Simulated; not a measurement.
Reactions of dimethyl selenide.

Calculated with an electronic-structure code (gas phase, PBE0-D4/def2-TZVP geometries, no zero-point term in ΔE). CCSD(T)/CBS adds triple-zeta CCSD(T) − MP2 to the extrapolated MP2 energy (def2 sets, frozen cores). This one scheme is used for every species. Functionals use def2-TZVPP. B3LYP here is the variant with VWN-RPA as its local correlation; programs differ in this. def2 core potentials past Kr. For As, Ge, In, Se outer-core shells are correlated without core-valence functions, which leaves a few kJ/mol of doubt a bond. Scalar relativity is left out up to krypton. One conformer a species, not always the lowest.

| reaction | PBE0-D4 (kJ/mol) | CCSD/CBS(def2) (kJ/mol) | ωB97M-V (kJ/mol) | B3LYP-D4 (kJ/mol) |
| --- | --- | --- | --- | --- |
| `C[Se]C` + `CC=O` → `C[Se]C(C)=O` + CH₄ | -55 | -43 | -48 | -56 |
| `C[Se]C` + `C[AsH]C` → `CC[AsH]C` + `C[SeH]` | 5 | 4 | 6 | 6 |
| `C[Se]C` + `CC` → `CC[Se]C` + CH₄ | -8 | -9 | -8 | -9 |
| `C[Se]C` + `CO[SiH2]F` → `CO[SiH](F)[Se]C` + CH₄ | -116 | -111 | -112 | -113 |
| `C[Se]C` + `N[Si](O)(F)Cl` → `CN[Si](O)(F)Cl` + `C[SeH]` | 39 | 41 | 39 | 37 |
| `C[Se]C` + `CO[SiH3]` → `CO[SiH2][Se]C` + CH₄ | -124 | -119 | -120 | -121 |
| `C[Se]C` + `[Cl][InH2]` → `C[Se][InH][Cl]` + CH₄ | -161 | -165 | -157 | -163 |
| `C[Se]C` + `[SH][GeH2][Cl]` → `C[S][GeH2][Cl]` + `C[SeH]` | 8 | 10 | 9 | 8 |
| `C[Se]C` + `C[Si]S` → `CC[Si]S` + `C[SeH]` | 19 | 19 | 19 | 20 |

Question: Give the CCSD(T)/CBS values in the same order. (An estimate is asked.)

Answer: The calculation gave: -49, 5, -11, -113, 42, -121, -167, 10, 20 kJ/mol.

Largest T1 diagnostic: 0.014, for `CC=O`.

Wall-clock times of runs on species here (4 to 13 atoms): PBE0-D4/def2-TZVPP single point (21 runs), 0.25 to 6 s each on 2 to 4 threads, plus one NVIDIA H100 GPU for 2 of the runs; PBE0-D4/def2-TZVP vibrational analysis (17 runs), 1.7 s to 6.8 min each on 2 to 4 threads. They ran on various AMD EPYC, Arm Neoverse and Intel Xeon processors (where recorded). Some hosts and some GPUs were shared, and the program was a development build.
